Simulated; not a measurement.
Consider the formal exchange of groups at a Ga–F bond: `[OH][Ga]([OH])[F]` + propane → `C[CH](C)[Ga]([OH])[OH]` + H–F.

Gas-phase electronic energies from the program, PBE0-D4/def2-TZVP geometries. CCSD(T)/CBS is the MP2 limit (def2-TZVPP, def2-QZVPP) plus CCSD(T) − MP2 in def2-TZVPP, frozen cores. This one scheme is used for every species. Functionals use def2-TZVPP. For Ga outer-core shells are correlated without core-valence functions, which leaves a few kJ/mol of doubt a bond. Scalar relativity is left out up to krypton. One conformer a species, not always the lowest.

`[OH][Ga]([OH])[F]`:

```xyz
6

O     0.386    1.033    1.026
Ga   -0.061    0.018   -0.352
O    -0.365   -1.713   -0.218
F    -0.213    0.751   -1.925
H     0.516    1.955    0.790
H    -0.263   -2.043    0.678
```

`CCC`:

Z-matrix (Å, degrees):
```
C
C 1 1.519
H 1 1.094 2 111.1
H 1 1.094 2 111.1 3 119.5
H 1 1.093 2 111.7 3 -120.3
C 2 1.519 1 112.7 3 -59.7
H 2 1.095 1 109.5 3 178.2
H 2 1.095 1 109.5 3 62.4
H 6 1.094 2 111.0 1 59.7
H 6 1.093 2 111.7 1 -180.0
H 6 1.094 2 111.1 1 -59.7
```

`C[CH](C)[Ga]([OH])[OH]`:

Z-matrix (Å, degrees):
```
C
C 1 1.526
H 1 1.096 2 110.5
H 1 1.094 2 111.6 3 -119.0
H 1 1.092 2 112.1 3 120.4
C 2 1.524 1 112.0 3 58.6
Ga 2 1.970 1 110.9 3 -174.9
H 2 1.097 1 108.1 3 -60.9
H 6 1.094 2 111.7 1 62.3
H 6 1.096 2 110.7 1 -56.8
H 6 1.093 2 112.4 1 -176.7
O 7 1.785 2 121.3 1 43.5
O 7 1.794 2 127.4 1 -136.2
H 12 0.960 7 112.5 2 -180.0
H 13 0.959 7 114.8 2 0.5
```

H–F:

```xyz
2

F    -0.417   -0.022   -0.192
H     0.417    0.022    0.192
```

```csv
level,ΔE (kcal/mol),difference from CCSD(T)/CBS
PBE0-D4,21.8,1.7
ωB97X-V,24.7,4.6
ωB97M-V,23.3,3.2
B2PLYP,25.7,5.6
r2SCAN,24.9,4.8
MP2/def2-TZVPP,22.4,2.3
SCS-MP2/def2-TZVPP,24.6,4.5
CCSD(T)/def2-TZVPP,23.0,2.9
MP2/def2-QZVPP,20.9,0.8
MP2/CBS(def2),19.5,-0.6
CCSD(T)/CBS,20.1,0
```

Largest T1 diagnostic among the species: 0.014.

The D4 term adds −3.3 kcal/mol with B3LYP and −1.9 kcal/mol with PBE0; it sums over pairs of atoms, weighted by their polarisabilities, and B3LYP, whose exchange is more repulsive, gets the larger term. In def2-TZVPP, CCSD(T) changes the Hartree–Fock value by −9.2 kcal/mol (the triples alone add −1.1 kcal/mol) and MP2 changes it by −9.8 kcal/mol.

B3LYP here is the variant with VWN-RPA as its local correlation; programs differ in this.

CCSD(T)/CBS has its own doubt, a few kJ/mol and more with outer-core shells, so smaller differences from it don't rank the levels.

Wall times of runs on species here (2 to 15 atoms): CCSD(T)/def2-QZVPP single point, 0.75 s on 2 threads; wB97X-V/def2-TZVPP single point (4 runs), 0.4 to 14 s each on 2 threads, plus one NVIDIA H100 GPU for one of the runs; wB97M-V/def2-TZVPP single point (4 runs), 0.55 to 14 s each on 2 threads, plus one NVIDIA H100 GPU for one of the runs; MP2/def2-QZVPP single point (3 runs), 6 to 22 s each on 2 threads, plus one NVIDIA H100 GPU for one of the runs; PBE0-D4/def2-TZVP relaxation (4 runs), 0.76 s to 2.6 min each on 2 threads, plus one NVIDIA H100 GPU for one of the runs; PBE0-D4/def2-TZVP vibrational analysis (3 runs), 1.2 s to 1.8 min each on 2 threads. The processor was AMD EPYC 7R13 (where recorded). Some hosts and some GPUs were shared, so the times are rough. The program was a development build.
